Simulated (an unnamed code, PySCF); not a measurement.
C2H7FO2Si, singlet, at a GFN2-xTB geometry, with bond 12-4 at 1.4 times its length. Base run: CASSCF(4,3)/STO-3G (PySCF).

Here is a job for PySCF.
```python
from pyscf import gto, scf, mcscf
import numpy

mol = gto.Mole()
mol.atom = '''
    C     2.21258192   -0.53945164   -0.51728818
    O     1.25101132    0.31149816    0.04528465
    Si   -0.35760718    0.12986255    0.09796693
    C    -1.03750399   -1.35169305    1.04370757
    O    -0.95639348    1.47992517    0.73631244
    F    -0.85083548    0.01176277   -1.44441174
    H     1.95295925   -0.79097953   -1.54709103
    H     3.16745948   -0.01389506   -0.50064854
    H     2.29641912   -1.46060230    0.06307163
    H    -2.11984727   -1.30845626    1.10052641
    H    -0.65652341   -1.38105219    2.05956819
    H    -0.66354313   -2.66138076    0.36614092
    H    -0.61346877    2.33371036    0.48171772
'''
mol.basis = 'sto-3g'
mol.verbose = 4
mol.build()

mf = scf.RHF(mol)
mf.kernel()
mc = mcscf.CASSCF(mf, 3, 4)
mc.fix_spin_(ss=0.0)
mc.kernel()
occ = numpy.linalg.eigvalsh(mc.fcisolver.make_rdm1(mc.ci, mc.ncas, mc.nelecas))[::-1]
ss = mc.fcisolver.spin_square(mc.ci, mc.ncas, mc.nelecas)[0]
print('natural occupations', occ.round(4), ' <S^2>', round(ss, 4))
```

Programs used: unnamed code, PySCF; a row that names a program was run with it.

Variants of this job, named by their change:

| change | ΔE vs base (kcal/mol) | natural occupations | <S^2> of the state | outcome |
|---|---|---|---|---|
| base | 0.000 | 2.00 1.92 0.08 | 0.00 | converged |
| solver = newton | 0.000 | 2.00 1.92 0.08 | 0.00 | converged |
| active space = 10 electrons, 8 orbitals | … | … | 0.00 | converged |
| conv_tol = 1e-5 | 0.000 | 2.00 1.92 0.08 | 0.00 | converged |
| active space = 6 electrons, 8 orbitals | - | - | - | not converged |
| code = unnamed; correction = SC-NEVPT2, all electrons | … | - | - | converged |
| code = unnamed | -0.210 | - | - | converged |
| active space = 4 electrons, 6 orbitals | 1.04 | 1.98 1.98 0.02 0.02 0.00 0.00 | 0.00 | converged |
| active space = 4 electrons, 5 orbitals | 1.33 | 1.98 1.98 0.02 0.02 0.00 | 0.00 | converged |
| correction = SC-NEVPT2 | … | 2.00 1.92 0.08 | 0.00 | converged |
| start = MP2 natural orbitals | -0.223 | 2.00 1.92 0.08 | 0.00 | converged |

**Question.** Fill in the missing entries.

**Answer.** 
- active space = 10 electrons, 8 orbitals, ΔE vs base (kcal/mol): -20.97
- active space = 10 electrons, 8 orbitals, natural occupations: 2.00 2.00 1.99 1.98 1.92 0.08 0.03 0.02
- code = unnamed; correction = SC-NEVPT2, all electrons, ΔE vs base (kcal/mol): -130.1
- correction = SC-NEVPT2, ΔE vs base (kcal/mol): -130.7

Active orbitals are taken around the Fermi level unless the row says otherwise; CASSCF can end in different local minima, and two programs can end on different orbitals. State-averaged rows give the lowest state.
